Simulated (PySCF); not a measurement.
## Spinor energies of Sg⁶²⁺ (seaborgium, charge +62)

Start: [Kr] 4d8; 4d3/2 filled at m_j = -3/2, -1/2, +1/2, +3/2; 4d5/2 filled at m_j = -1/2, +1/2, +3/2, +5/2. Calculated with PySCF 2.14 in an uncontracted even-tempered set (16 s from 11 bohr⁻², ratio 2.8; 14 p from 15 bohr⁻², ratio 2.8; 9 d from 15 bohr⁻², ratio 2.8; 3 f from 60 bohr⁻², ratio 3): generalised Hartree-Fock with the X2C-1e Hamiltonian and a Gaussian nucleus; one run each with spin-orbit coupling (SO) switched off, then screened by Boettger's factors.

```json
{"spinor shell": "1s1/2", "electrons": "2", "ε, spin-free (eV)": "-169530.3", "ε, screened SO (eV)": "-169320.2", "weight of nominal j (screened SO)": "1.000", "rms radius, screened SO (bohr)": "0.0120"}
{"spinor shell": "2s1/2", "electrons": "2", "ε, spin-free (eV)": "-36640.7", "ε, screened SO (eV)": "-36571.3", "weight of nominal j (screened SO)": "1.000", "rms radius, screened SO (bohr)": "0.0492"}
{"spinor shell": "2p1/2", "electrons": "2", "ε, spin-free (eV)": "-29483.5", "ε, screened SO (eV)": "-35550.3", "weight of nominal j (screened SO)": "1.000", "rms radius, screened SO (bohr)": "0.0405"}
{"spinor shell": "2p3/2", "electrons": "4", "ε, spin-free (eV)": "-29483.5", "ε, screened SO (eV)": "-27597.1", "weight of nominal j (screened SO)": "1.000", "rms radius, screened SO (bohr)": "0.0521"}
{"spinor shell": "3s1/2", "electrons": "2", "ε, spin-free (eV)": "-12295.6", "ε, screened SO (eV)": "-12271.3", "weight of nominal j (screened SO)": "1.000", "rms radius, screened SO (bohr)": "0.125"}
{"spinor shell": "3p1/2", "electrons": "2", "ε, spin-free (eV)": "-10328.5", "ε, screened SO (eV)": "-11807.1", "weight of nominal j (screened SO)": "1.000", "rms radius, screened SO (bohr)": "0.118"}
{"spinor shell": "3p3/2", "electrons": "4", "ε, spin-free (eV)": "-10328.5", "ε, screened SO (eV)": "-9844.4", "weight of nominal j (screened SO)": "1.000", "rms radius, screened SO (bohr)": "0.140"}
{"spinor shell": "3d3/2", "electrons": "4", "ε, spin-free (eV)": "-8959.0", "ε, screened SO (eV)": "-9169.3", "weight of nominal j (screened SO)": "1.000", "rms radius, screened SO (bohr)": "0.120"}
{"spinor shell": "3d5/2", "electrons": "6", "ε, spin-free (eV)": "-8959.0", "ε, screened SO (eV)": "-8803.7", "weight of nominal j (screened SO)": "1.000", "rms radius, screened SO (bohr)": "0.125"}
{"spinor shell": "4s1/2", "electrons": "2", "ε, spin-free (eV)": "-5565.2", "ε, screened SO (eV)": "-5556.4", "weight of nominal j (screened SO)": "1.000", "rms radius, screened SO (bohr)": "0.260"}
{"spinor shell": "4p1/2", "electrons": "2", "ε, spin-free (eV)": "-4853.9", "ε, screened SO (eV)": "-5348.4", "weight of nominal j (screened SO)": "1.000", "rms radius, screened SO (bohr)": "0.256"}
{"spinor shell": "4p3/2", "electrons": "4", "ε, spin-free (eV)": "-4853.9", "ε, screened SO (eV)": "-4688.8", "weight of nominal j (screened SO)": "1.000", "rms radius, screened SO (bohr)": "0.294"}
{"spinor shell": "4d3/2", "electrons": "4", "ε, spin-free (eV)": "-4323.6", "ε, screened SO (eV)": "-4392.1", "weight of nominal j (screened SO)": "0.999", "rms radius, screened SO (bohr)": "0.276"}
{"spinor shell": "4d5/2", "electrons": "4", "ε, spin-free (eV)": "-4323.6", "ε, screened SO (eV)": "-4271.0", "weight of nominal j (screened SO)": "1.000", "rms radius, screened SO (bohr)": "0.286"}
```

```json
{"quantity": "E (hartree)", "spin-free": "-37368.87646", "screened SO": "-37611.44603"}
{"quantity": "M_J", "spin-free": "4", "screened SO": "4"}
{"quantity": "⟨J²⟩", "spin-free": "20.000", "screened SO": "20.000"}
{"quantity": "⟨L²⟩", "spin-free": "12.000", "screened SO": "13.836"}
{"quantity": "⟨S²⟩", "spin-free": "2.000", "screened SO": "2.125"}
```

Each row is a mean over spinors that exchange with the open shell spreads, by up to 31.254 eV (4p3/2).

Breit and QED terms are absent; they matter most for the inner s and p1/2 levels.

Densities and radii are taken from the X2C orbitals without a picture-change correction, which distorts them close to the nucleus.

Without spin-orbit coupling the j labels of p, d and f shells carry no meaning; the spin-free column gives the mean over the occupied spinors of each nl shell.

Run times: of two timed runs behind this, the shorter took 7.4 s of wall time and the longer 15 s, on one thread of Intel Xeon Platinum 8375C. The hosts were shared, so the times are rough. Work shared with other runs, such as the integrals, isn't counted.
